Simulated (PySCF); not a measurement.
Molecule: SMILES [NH2][Ge]1([NH2])[O]CC[O]1, C$_{2}$H$_{8}$GeN$_{2}$O$_{2}$.

Bonds (- single, = double, # triple, : aromatic): N1-Ge2, Ge2-N3, Ge2-O4, O4-C5, C5-C6, C6-O7, O7-Ge2. N1 carries H8, H9; N3 carries H10, H11; C5 carries H12, H13; C6 carries H14, H15.

Frames of a GFN2-xTB Langevin trajectory at 400 K; GIAO PBE0/pcSseg-1 shieldings in PySCF 2.14, gas phase, non-relativistic; equivalent atoms averaged within each frame.

Chemical shifts δ = σref − σ; ¹⁵N (σref 267.73) against NH3; GeMe4 for ⁷³Ge (σref 1330.96); ¹⁷O (σref 336.08) vs H2O; TMS for ¹³C (σref 186.93) and ¹H (σref 31.72), all at this level. The references are static minima.

How do the shifts (ppm) fluctuate along the trajectory?

Answers


```
         time (fs)  N1/N3  Ge2  O4/O7  C5/C6  H12/H13/H14/H15  H8/H9/H10/H11
               250   28.1  113   64.1   67.3             3.97           0.49
               425   27.8  108   69.4   68.6             4.28           0.89
               625   21.0   99   42.2   73.5             5.14           0.49
               800   11.9   42   66.1   76.0             4.50           0.38
              1000   41.6   83   65.6   58.2             3.22           2.22
    mean of frames   26.1   89   61.5   68.7             4.22           0.90
standard deviation   10.9   28   10.9    6.8             0.70           0.77
```

5 frames give an uncertainty of the mean of about the standard deviation over 2.2 at best, since frames this close in time may not be independent; classical motion lacks zero-point vibration, and the reference would need the same averaging.

Time and hardware: 5 timed runs behind this (PBE0/pcSseg-1 NMR shielding; inputs of 15 atoms) took 62 to 71 s of wall time each (median 66 s), on one thread of Intel Xeon at 2.5 GHz. The hosts were shared with other jobs, which can slow a run.
